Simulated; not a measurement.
The numbers below are computed, except where a source is named.
Neutral iridium, 77 electrons, occupied as [Xe] 4f14 5d7 6s1.5 7s0.5 (fractional occupations, a model configuration). Code: a radial shooting solver on a logarithmic mesh with Libxc functionals. Model: scalar-relativistic Kohn-Sham, HCTH/407, spin-unpolarised, spherical densities, finite nucleus; Fermi nuclear charge, rms radius 5.4032 fm.

Normalised radial functions P(r) = r R(r), r in bohr:

```
   r/bohr * 6p, o 7s (the largest magnitude, 0.484, reaches the edge; | marks zero, & curves that meet)
 0.003727                             *o
 0.005299                             *o
 0.007535                             |&
  0.01063                             |&
  0.01511                             |o*
  0.02149                             o  *
  0.03056                            o|  *
   0.0431                           o |  *
  0.06129                            o| *
  0.08714                           * o
   0.1229                         *   | o
   0.1748                          *  | o
   0.2485                           o |  *
   0.3506                         o   |      *
   0.4985                             |&
   0.7088                    *        |    o
   0.9998                   *         |  o
    1.422                        o    |*
    2.021                   o         |                *
    2.851                       o     |                          *
    4.054                             |     o                    *
    5.765                             |                 o *
    8.132                             |        *          o
    11.56                             |  *           o
    16.44                             *      o
    23.19                             *o
    32.98                             &
```

6p (empty): eigenvalue -2.833 eV, 4 radial nodes at r = 0.0750, 0.216, 0.524, 1.38 bohr, <r> = 4.42 bohr, 90 % of the charge inside 6.79 bohr. 7s: eigenvalue -1.139 eV, 6 radial nodes at r = 0.0206, 0.0824, 0.212, 0.483, 1.15, 3.48 bohr, <r> = 9.06 bohr, 90 % of the charge inside 13.8 bohr.

Time and hardware: the calculation behind this took 0.31 s on one thread of Arm Neoverse N1. The host was shared, so the time is rough.
